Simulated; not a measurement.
Computed with an electronic-structure code on PBE0-D4/def2-TZVP structures; ΔE is electronic, products minus reactants. CBS: MP2 limit from def2 TZ/QZ plus the TZ coupled-cluster correction, frozen cores. One conformer a species, not always the lowest.

Reaction (isomerisation): `[NH2][Al]1[CH2][CH2]1` → `CC#[N+][AlH3-]`

```tsv
species	CCSD(T)/CBS(def2) energy (Eh)
`[NH2][Al]1[CH2][CH2]1`	-376.41160
`CC#[N+][AlH3-]`	-376.41052
```

**Question.** Work out ΔE.

**Answer.** ΔE = (-376.41052) − (-376.41160) = 0.00108 Eh = +2.8 kJ/mol.

Largest T1 diagnostic among the species: 0.012.

At CCSD(T), def2-SVP lies −51.3 kJ/mol from the extrapolated value and def2-TZVPP −11.9 kJ/mol. From r2SCAN to r2SCAN0 (25 % exact exchange), in def2-TZVPP and without D4, ΔE moves by +7.4 kJ/mol.

Wall-clock times of runs on species here: PBE0-D4/def2-TZVP vibrational analysis (2 runs), 1.7 to 1.8 min each. They ran on 2 threads of AMD EPYC 7R13 or Intel Xeon Platinum 8488C. Shared hosts; development build.
